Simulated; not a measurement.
Al₅N₅, relaxed as a singlet with RKS B3LYP-D4/def2-SVP, starting from the GFN1-xTB geometry. Force threshold 0.02 eV/Å.

The restricted singlet is unstable towards broken spin symmetry in Hartree–Fock (as tested in another run); at B3LYP-D4/def2-SVP this wasn't settled. Another isomer (singlet) lies 2.03 eV lower at PBE0-D4/def2-TZVP; other spin states weren't run for this one.

Start:

Cartesian coordinates in Å:
```
Al -1.4147 2.6799 0.4131
Al 1.4284 0.0384 0.3379
Al -0.7748 -1.1971 0.4555
Al -1.3804 -0.3748 -2.1881
Al 2.6067 -2.9024 1.8547
N -0.1622 1.0809 0.7921
N 0.3941 0.2806 -1.3038
N -1.6810 1.1689 -0.9176
N 1.4466 -1.6554 1.0658
N -0.4627 0.8810 -0.5094
```

(1) Estimate the energy that the relaxation releases and the steps that it takes.

(2) Does the start keep its bonding?

(3) Predict the relaxed structure.

Results:

(1) 285.7 kJ/mol, in 39 steps; 2.3 min on 4 threads of Arm Neoverse V2 on a shared host. The force fell under the threshold at step 35, but the optimiser went on. No frequencies were taken in this run, so the end may be a saddle point.

(2) Bonds lost: Al1–N10 (atoms count from 1). Metal–metal contacts that move far: Al2–Al3 2.53 to 3.12 Å.

(3) 
| atom | x (Å) | y (Å) | z (Å) |
| --- | --- | --- | --- |
| Al1 | -2.024 | 2.532 | 0.486 |
| Al2 | 0.335 | -0.583 | 0.423 |
| Al3 | 0.649 | -1.992 | 3.191 |
| Al4 | -0.040 | 1.067 | -3.098 |
| Al5 | 2.244 | -3.053 | 0.469 |
| N6 | -0.804 | 0.871 | 0.599 |
| N7 | 0.249 | 0.097 | -1.301 |
| N8 | -1.112 | 1.942 | -1.408 |
| N9 | 1.086 | -1.897 | 1.375 |
| N10 | -0.581 | 1.016 | -0.736 |
Bond lengths (bridged metal pairs left out): 10 × Al–N 1.79 to 2.18 Å; 3 × N–N 1.26 to 1.36 Å.
